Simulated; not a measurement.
A set of 12 reactions (redistribution), with CCSD(T)/CBS values in kJ/mol:

| reaction | ΔE |
| --- | --- |
| `F[CH2][AlH][GeH3]` + `[AlH2][CH2]CI` → `F[CH2][AlH][I]` + `[AlH2][CH2][CH2][GeH3]` | -142.8 |
| `[OH][Mg][F]` + `O[SiH2]C#[C][GeH3]` → `[F][MgH]` + `O[SiH2]C#[C][GeH2][OH]` | 93.2 |
| `[BH2][AlH][O]C` + `C[SiH](N)O[SiH3]` → `[BH2][AlH][CH3]` + `CO[SiH](N)O[SiH3]` | 24.4 |
| `[BH2][SbH][SiH3]` + `NB([SiH3])C[SiH3]` → `[SiH3][SbH][SiH3]` + `BCB(N)[SiH3]` | -32.9 |
| `O[SiH](S)Cl` + `[OH][InH][SH]` → `O[SiH2]S` + `[OH][In]([SH])[Cl]` | -8.1 |
| `[CH3][GeH]([F])[SiH3]` + `C[S][SnH]([F])[Cl]` → `[CH3][Ge]([F])([F])[SiH3]` + `C[S][SnH2][Cl]` | -18.1 |
| `OB(F)Br` + `CS[Si]O` → `CSB(O)F` + `O[Si]Br` | -28.6 |
| `S[SiH](Cl)[O][GaH2]` + `OB[SiH3]` → `O[BH][GaH2]` + `[SiH3]O[SiH](S)Cl` | -7.8 |
| `[CH3][AlH][S][GeH3]` + `N[SiH2]O[SiH2][SiH3]` → `[CH3][AlH][O][SiH2][SiH3]` + `N[SiH2][S][GeH3]` | 19.3 |
| `C#C[O][GeH2][SiH3]` + `C[Si](F)(F)Cl` → `C#C[O][GeH2][CH3]` + `F[Si](F)([SiH3])Cl` | 38.8 |
| `[NH2][Al]([NH2])[NH2]` + `[CH3][InH][Br]` → `[CH3][Al]([NH2])[NH2]` + `[NH2][InH][Br]` | 50.1 |
| `C[Si](N)(O)O[SiH3]` + `CB(C)F` → `C[Si](C)(N)O` + `CB(F)O[SiH3]` | -1.4 |

Program: an electronic-structure code. Geometries: PBE0-D4/def2-TZVP. ΔE: electronic, gas phase. CBS: MP2 limit from def2 TZ/QZ plus the TZ coupled-cluster correction, frozen cores. This one scheme is used for every species. Functionals use def2-TZVPP. Elements past krypton have def2 core potentials. For Br, Ga, Ge, I, In, Mg, Sb, Sn outer-core shells are correlated without core-valence functions, which leaves a few kJ/mol of doubt a bond. Scalar relativity is left out up to krypton. Each species was taken in one conformer, which may not be the lowest.

Q: Give the mean, mean absolute and largest difference (level minus CCSD(T)/CBS, kJ/mol) for: PBE-D4, r2SCAN-D4, PBE0-D4, ωB97X-V, B2PLYP, r2SCAN, PBE0, HF/def2-TZVPP, CCSD(T)/def2-TZVPP, HF/def2-QZVPP, SCS-MP2/def2-QZVPP, HF/CBS(def2), MP2/CBS(def2), CCSD/CBS(def2). (Estimate.)

A: Computed: 
| level | mean | mean absolute | largest |
| --- | --- | --- | --- |
| PBE-D4 | -0.1 | 5.8 | 15.3 |
| r2SCAN-D4 | 0.5 | 2.5 | 5.2 |
| PBE0-D4 | -0.7 | 3.2 | -9.1 |
| ωB97X-V | -1.3 | 2.5 | -9.7 |
| B2PLYP | -0.8 | 2.3 | -4.2 |
| r2SCAN | 0.4 | 2.6 | 5.3 |
| PBE0 | -1.1 | 3.4 | -7.6 |
| HF/def2-TZVPP | -4.2 | 7.5 | -13.8 |
| CCSD(T)/def2-TZVPP | -0.6 | 2.6 | -8.6 |
| HF/def2-QZVPP | -3.8 | 7.3 | -13.7 |
| SCS-MP2/def2-QZVPP | -0.4 | 1.9 | -5.9 |
| HF/CBS(def2) | -3.8 | 7.3 | -13.7 |
| MP2/CBS(def2) | 0.2 | 2.4 | -9.5 |
| CCSD/CBS(def2) | -0.4 | 1.3 | -2.9 |

The largest T1 diagnostic in the set is 0.016, for `[OH][InH][SH]` (customary mark 0.02).

CCSD(T)/CBS is a level of theory with its own doubt, and the functionals carry their triple-zeta basis error, so these figures describe this set and don't rank the functionals.

Wall times of runs on species here (3 to 15 atoms): PBE-D4/def2-TZVPP single point (48 runs), 0.45 to 10 s each on 2 to 4 threads, plus one NVIDIA H100 GPU for 6 of the runs; r2SCAN-D4/def2-TZVPP single point (48 runs), 0.85 to 16 s each on 2 to 4 threads, plus one NVIDIA H100 GPU for 6 of the runs; wB97X-V/def2-TZVPP single point (48 runs), 1.3 to 21 s each on 2 to 4 threads, plus one NVIDIA H100 GPU for 6 of the runs; MP2/def2-QZVPP single point (43 runs), 3.5 to 70 s each on 2 to 4 threads, plus one NVIDIA H100 GPU for 8 of the runs; PBE0-D4/def2-TZVP relaxation (48 runs), 2.3 s to 4.2 min each on 2 to 4 threads, plus one NVIDIA H100 GPU for 7 of the runs; PBE0-D4/def2-TZVP vibrational analysis (31 runs), 5.5 s to 6.4 min each on 2 to 4 threads. They ran on various AMD EPYC, Arm Neoverse and Intel Xeon processors (where recorded). Some hosts and some GPUs were shared, so the times are rough. The program was a development build.
